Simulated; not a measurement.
Results of a calculation; reference values are marked as such.
Pu42+, configuration [Kr] 4d10 4f6.

Level of theory: Dirac Kohn-Sham, BLYP, spin-unpolarised, spherical densities, finite nucleus; open shells fill j = l - 1/2 first; Fermi nuclear charge, rms radius 5.8948 fm (a radial shooting solver on a logarithmic mesh with Libxc functionals).

Energy parts (Ry):
part                        energy
total                  -57246.0030
kinetic                 71266.3443
electron-nucleus      -141858.1684
Hartree                 14204.2823
exchange-correlation     -858.4612

Orbitals (lengths in bohr, moments of r in powers of bohr; <r^-3> diverges for s and p1/2):
| orbital | occ. | eigenvalue (Ry) | <r^2> | <r^-3> |
|---|---|---|---|---|
| 1s1/2 | 2 | -9084.862 | 0.0002465 | - |
| 2s1/2 | 2 | -1812.972 | 0.003616 | - |
| 2p1/2 | 2 | -1756.097 | 0.002476 | - |
| 2p3/2 | 4 | -1442.704 | 0.003637 | 38250 |
| 3s1/2 | 2 | -552.8846 | 0.02322 | - |
| 3p1/2 | 2 | -526.7382 | 0.02078 | - |
| 3p3/2 | 4 | -453.4517 | 0.02671 | 9688 |
| 3d3/2 | 4 | -411.8964 | 0.01996 | 1725 |
| 3d5/2 | 6 | -397.1683 | 0.02152 | 1312 |
| 4s1/2 | 2 | -225.2767 | 0.1001 | - |
| 4p1/2 | 2 | -213.3693 | 0.09838 | - |
| 4p3/2 | 4 | -191.8584 | 0.1199 | 2925 |
| 4d3/2 | 4 | -173.0049 | 0.1142 | 507.6 |
| 4d5/2 | 6 | -168.8362 | 0.1202 | 378.7 |
| 4f5/2 | 6 | -145.1500 | 0.1016 | 101.0 |
| 4f7/2 | 0 | -143.9244 | 0.1041 | 94.83 |

The highest occupied level is 4f5/2 at -1974.9 eV. For comparison, the ionisation energy in NIST's Atomic Spectra Database is 1990 eV (theoretical). In exact Kohn-Sham theory the highest level is minus the ionisation energy; the functional's error, spin-orbit coupling or QED terms that a run lacks, the filling of open shells and the uncertainty of a tabulated value can all part the two.

Beside tabulated values, note that spin-unpolarised runs miss the spin-polarisation part of the exchange energy of open shells.

Run time: the run behind this needed 0.12 s on one thread (processor not recorded).
